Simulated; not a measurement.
Species: neutral moscovium. Configuration: [Rn] 5f14 6d8 7s2 7p5 (a chosen configuration; the ground configuration is not known). Method: Dirac Kohn-Sham, PBE, spin-unpolarised, spherical densities, finite nucleus; open shells fill j = l - 1/2 first; Fermi nuclear charge, rms radius 6.1 fm (estimated from 0.836 A^(1/3) + 0.57 fm); computed with a radial shooting solver on a logarithmic mesh with Libxc functionals.

Normalised radial functions P(r) = r R(r) (large component), r in bohr:

r            6d5/2
0.0005125   0.0000
0.0007058   0.0000
0.0009719   0.0000
0.001338    0.0000
0.001858    0.0001
0.002559    0.0003
0.003524    0.0007
0.004853    0.0016
0.006683    0.0037
0.009203    0.0084
0.01267     0.0186
0.01745     0.0391
0.02423     0.0779
0.03337     0.1379
0.04595     0.2113
0.06328     0.2568
0.08714     0.1968
0.12       -0.0212
0.1653     -0.2869
0.2276     -0.2991
0.3159      0.1064
0.4351      0.4891
0.5992      0.2666
0.8251     -0.4376
1.136      -0.9293
1.565      -0.8617
2.155      -0.4923
2.968      -0.1822
4.12       -0.0400
5.673      -0.0049
7.813      -0.0003
10.76      0.0000

6d5/2: eigenvalue -24.749 eV, 3 radial nodes at r = 0.117, 0.295, 0.683 bohr, <r> = 1.47 bohr, 90 % of the charge inside 2.15 bohr.

The calculation behind this took 0.17 s of wall time on one thread (processor not recorded).
